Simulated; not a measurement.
The numbers below are computed, except where a source is named.
Task: These are the eigenvalues of the occupied orbitals of an atom or ion with whole-number occupations (eV). Code: a radial shooting solver on a logarithmic mesh with Libxc functionals. Model: scalar-relativistic Kohn-Sham, SOGGA, spin-unpolarised, spherical densities, finite nucleus; Fermi nuclear charge, rms radius of each element as measured or else 0.836 A^(1/3) + 0.57 fm.

1s: -217214.8
2s: -45266.30
2p: -32825.19
3s: -12280.87
3p: -8983.569
3d: -7168.691
4s: -3603.972
4p: -2539.444
4d: -1850.729
4f: -1235.811
5s: -992.0058
5p: -633.1105
5d: -377.5903
6s: -213.2363
5f: -147.2272
6p: -110.1852
6d: -38.1416
7s: -31.0550
7p: -11.1773
7d: -1.1089

Which element is it, and in what charge state? The configuration may be excited.

Result: Z = 117, tennessine, charge 0: Ts in [Rn] 5f14 6d10 7s2 7p3 7d2. The list shows which subshells hold electrons but not how many an open one holds; the 1s level, -7982.5 hartree, gives Z - s = 126.4 by -(Z - s)^2/2, which with screening and relativity narrows Z to a few neighbours, and the depths of the outer levels then fix element, charge and occupations together.

Run time: the calculation behind this took 0.28 s (wall time) on one thread of Arm Neoverse N1. The host was shared with other jobs, which can slow a run.
